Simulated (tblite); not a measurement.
Species: C2H8P2Si.
Atom-mapped SMILES: `[CH3:1]/[C:2]([SiH3:3])=[P:4]\[PH2:5]` (hydrogens: H6, H7, H8 on C1; H9, H10, H11 on Si3; H12, H13 on P5)

The geometry is computed with GFN2-xTB (gas phase).

Question: Give the optimised bond lengths and angles.

Answer: 
```tsv
bond	length (bohr)
C1–C2	2.823
C2–Si3	3.579
C2=P4	3.195
P4–P5	4.148
C1–H6, C1–H7, C1–H8	2.063
Si3–H9, Si3–H10	2.773
Si3–H11	2.753
P5–H12, P5–H13	2.634
```

Bonds in one row agree within 0.02 bohr and their mean is given. A selection of angles:
```tsv
angle	degrees
C2–C1–H6	111.2
H6–C1–H7	108.2
C1–C2–Si3	116.6
C1–C2–P4	126.1
Si3–C2–P4	117.3
C2–Si3–H9	107.4
C2–Si3–H11	109.6
H9–Si3–H10	108.5
H9–Si3–H11	111.8
C2–P4–P5	106.9
P4–P5–H12	96.0
H12–P5–H13	91.7
```

Dihedral angles: C1–C2–P4–P5 0° (synperiplanar). The mirror-image conformer, all signs reversed, is as good.

The 5 heavy atoms lie in one plane (0.007 Å rms). Of the pairs four or more bonds apart, H8···H12 is among the closest relative to their van der Waals radii: 2.22 Å, 93 % of the sum of Bondi's values. P4 (phosphorus bonded to C and P) is bent (angle 106.9°). P5 (three-coordinate phosphorus) is pyramidal (angles 96.1°, 96.0° and 91.7°, sum 283.8°, 0.83 Å off the plane of its three neighbours). Si3 (SiH3 silicon) is tetrahedral (angles from 107.4° to 111.8°).

Point group: near Cs, missed by 0.17 Å at most; the miss may be what the optimiser left on a soft mode. Its GFN2-xTB frequencies are all real (lowest 59 cm⁻¹). The numbers are those of one conformer (C2–P4–P5–H 48° and -44°). 2 starts were optimised and ended at 0.00 and 1.00 kcal/mol (GFN2-xTB); the lowest of these is shown.
